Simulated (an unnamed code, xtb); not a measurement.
One start, two levels: [Si(OH)4]+ (intended: bonds 4 H–O, 4 O–Si), positions of Si2 and O3 exchanged.

```xyz
9

O     -1.4316     0.1712    -0.7490
Si    -0.3035     0.0320     1.5957
O      0.0000     0.0000     0.0000
O      0.6532    -1.3799    -0.5557
O      1.0818     1.1767    -0.2911
H     -2.0455     0.8170    -0.4124
H      0.4291     0.1391     2.1950
H      0.0909    -2.1430    -0.6487
H      1.5255     1.1868    -1.1339
```
Charge +1, spin multiplicity 2.

With GFN2-xTB as run in xtb 6.7.1 the first stationary point (minimum) lies 19.08 eV below the start; it ends as a complex of H2O3 + H2OSi (closest contact Si2···O3 2.4 Å, total charge +1); point group C1.

Task: What does PBE0/def2-TZVP, unrestricted as run in the unnamed code give from the same start?

Result: A different structure: the first stationary point (minimum) lies 19.42 eV below the start; it rearranges (relative to the intended bonds: lost O1–Si2, O3–H7; formed O1–O3, Si2–H7); point group Cs.
Bonds (Å): O1–O3 1.296, O1–H6 0.985, Si2–O3 1.905, Si2–O4 1.585, Si2–O5 1.585, Si2–H7 1.455, O4–H8 0.960, O5–H9 0.960; angles (°): O3–O1–H6 105.1, O3–Si2–O4 99.4, O3–Si2–O5 99.4, O3–Si2–H7 100.7, O4–Si2–O5 123.3, O4–Si2–H7 114.1, O5–Si2–H7 114.1, O1–O3–Si2 113.2, Si2–O4–H8 130.4, Si2–O5–H9 130.5. GFN2-xTB: Which piece holds the charge and spin is not read from the run.
GFN2-xTB: This xTB method has no spin polarisation; the multiplicity only sets the occupations.
PBE0: Another start of this set ends 3.44 eV lower at this level (the intended structure, bonds 4 H–O, 4 O–Si; C2).
PBE0: <S²> = 0.75. Bonds are judged by distance (1.2 times the sum of covalent radii, 1.32 for bridging hydrogen, 1.5 where pieces are held stiffly; atoms across a flat four-ring of two O, N, S or halogen bridges, and doubly bridged s-block atoms, are not joined).
